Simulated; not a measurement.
Cm85+, configuration [He] 2s2 2p5 3s1 4f1 (not the ground configuration).

Method: Dirac Kohn-Sham, AM05, spin-unpolarised, spherical densities, finite nucleus; open shells are shared between the two j in proportion to 2j + 1; Fermi nuclear charge, rms radius 5.8153 fm; computed with a radial shooting solver on a logarithmic mesh with Libxc functionals.

Energy parts (eV):
total: -537236.35
kinetic: 720782.62
electron-nucleus: -1283511.88
Hartree: 30335.72
exchange-correlation: -4842.81

Orbitals (lengths in bohr, moments of r in powers of bohr; r(90%) holds 90 % of the orbital's charge):
[
 {"orbital": "1s1/2", "occ.": "2", "eigenvalue (eV)": "-137841.3", "r(90%)": "0.0238"},
 {"orbital": "2s1/2", "occ.": "2", "eigenvalue (eV)": "-33186.17", "r(90%)": "0.0825"},
 {"orbital": "2p1/2", "occ.": "1.66667", "eigenvalue (eV)": "-32580.30", "r(90%)": "0.0709"},
 {"orbital": "2p3/2", "occ.": "3.33333", "eigenvalue (eV)": "-27647.74", "r(90%)": "0.0844"},
 {"orbital": "3s1/2", "occ.": "1", "eigenvalue (eV)": "-13606.27", "r(90%)": "0.187"},
 {"orbital": "4f5/2", "occ.": "0.428571", "eigenvalue (eV)": "-6351.081", "r(90%)": "0.295"},
 {"orbital": "4f7/2", "occ.": "0.571429", "eigenvalue (eV)": "-6295.345", "r(90%)": "0.298"}
]

The highest occupied level is 4f7/2 at -6295.3 eV. Summed over all electrons, <r^2> = 0.08687 bohr^2, which gives a Langevin (diamagnetic) susceptibility term of -0.0688 x 10^-6 cm^3/mol.

The run behind this took 0.05 s (wall time) on one thread (processor not recorded).
